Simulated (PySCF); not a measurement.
## Radial density of Rf⁹⁵⁺ (rutherfordium, charge +95)

UHF, [He] 2s2 2p5, 2P determinant. Calculation: PySCF 2.14, in an even-tempered Gaussian basis (17 s from 91 bohr⁻², ratio 2.2; 14 p from 120 bohr⁻², ratio 2.2; 5 d from 450 bohr⁻², ratio 2.4; 5 f from 670 bohr⁻², ratio 2.4; 4 g from 1000 bohr⁻², ratio 2.4); scalar relativity by spin-free X2C-1e.

| r (bohr) | 4πr²ρ (e/bohr) | 4πr²(ρα − ρβ) |
| --- | --- | --- |
| 0.0157 | 107.7 | 10.0483 |
| 0.0264 | 136.1 | 19.2641 |
| 0.0444 | 134.2 | 18.2659 |
| 0.0746 | 37.38 | 5.1469 |
| 0.126 | 1.232 | 0.1844 |
| 0.211 | 0.001406 | 0.0002 |

Densities and radii are taken from the X2C orbitals without a picture-change correction, which distorts them close to the nucleus.

Spin-orbit coupling, absent here, splits the open shell strongly.
